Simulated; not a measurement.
Compare A (`BCN[SiH2]C`) with its isomer B (`CB(N)C[SiH3]`).

Gas-phase electronic energies from the program, PBE0-D4/def2-TZVP geometries. CCSD(T)/CBS adds triple-zeta CCSD(T) − MP2 to the extrapolated MP2 energy (def2 sets, frozen cores). Functionals use def2-TZVPP. B3LYP here is the variant with VWN-RPA as its local correlation; programs differ in this. Each species was taken in one conformer, which may not be the lowest.

(1) Which is lower in electronic energy at CCSD(T)/CBS, and by how much? (Estimate.)

(2) Give E(B) − E(A) in kcal/mol with B3LYP-D4, B2PLYP, PBE-D4, ωB97M-V, B3LYP, CCSD(T)/def2-TZVPP, r2SCAN-D4. (Best estimate.)

Largest T1 diagnostic: 0.011.

Answers

(1) The program gave: B, by 45.5 kcal/mol.

(2) The program gave: B3LYP-D4 -44.9, B2PLYP -45.0, PBE-D4 -46.9, ωB97M-V -45.5, B3LYP -44.4, CCSD(T)/def2-TZVPP -46.1, r2SCAN-D4 -46.7. None reverses the order clearly.

In def2-TZVPP, CCSD(T) changes the Hartree–Fock value by −5.1 kcal/mol (the triples alone add −0.8 kcal/mol) and MP2 changes it by −5.7 kcal/mol.

Wall times of runs on species here (15 atoms): PBE-D4/def2-TZVPP single point (2 runs), 2.5 to 3.8 s each; CCSD(T)/def2-TZVPP single point (2 runs), 6.9 to 18 min each. They ran on 4 threads of Arm Neoverse V1 or Intel Xeon Platinum 8488C. The hosts were shared with other jobs. The program was a development build.
